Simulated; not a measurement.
Start from `C[NH][SnH2][O]C` and change one atom or group to get `C[NH][SnH]([F])[O]C`.

PBE0-D4/def2-TZVP geometries, multiplicity 1. Each molecule was computed in one conformer, which needn't be the lowest.

Elements past krypton have def2 core potentials.

```
                                          property  `C[NH][SnH2][O]C`
           HOMO–LUMO gap (ωB97M-V/def2-TZVPP) / eV              10.34
size of the dipole moment (ωB97M-V/def2-TZVPP) / D               2.12
               LUMO energy (B3LYP/def2-TZVPP) / eV              -0.26
                 HOMO energy (PBE/def2-TZVPP) / eV              -5.29
               HOMO energy (B3LYP/def2-TZVPP) / eV              -6.43
                 LUMO energy (PBE/def2-TZVPP) / eV              -0.78
```

Problem. Give the same properties after the change, and the shifts. (Best estimate.)

Solution. The calculation gave: 
| property | `C[NH][SnH]([F])[O]C` | shift |
| --- | --- | --- |
| HOMO–LUMO gap (ωB97M-V/def2-TZVPP) / eV | 10.63 | 0.29 |
| size of the dipole moment (ωB97M-V/def2-TZVPP) / D | 2.94 | 0.82 |
| LUMO energy (B3LYP/def2-TZVPP) / eV | -1.00 | -0.74 |
| HOMO energy (PBE/def2-TZVPP) / eV | -5.64 | -0.35 |
| HOMO energy (B3LYP/def2-TZVPP) / eV | -6.82 | -0.39 |
| LUMO energy (PBE/def2-TZVPP) / eV | -1.65 | -0.87 |

With PBE0 the HOMO falls by 0.39 eV and the LUMO falls by 0.64 eV, so the gap narrows by about 0.25 eV. PBE moves the HOMO by -0.35 eV and ωB97M-V by -0.39 eV. Dipoles are sizes alone; their direction can turn.

B3LYP here is the variant with VWN-RPA as its local correlation; programs differ in this.

Positive LUMOs are unbound, so they and the gaps depend on the basis.

Wall-clock times of runs on species here (14 atoms): PBE0-D4/def2-TZVPP single point (2 runs), 2.5 to 2.9 s each; wB97M-V/def2-TZVPP single point (2 runs), 3.8 to 6.5 s each; PBE0-D4/def2-TZVP relaxation (2 runs), 26 to 37 s each. They ran on one NVIDIA H100 GPU, with 2 threads of AMD EPYC 7R13. The hosts and some GPUs were shared with other jobs. The program was a development build.
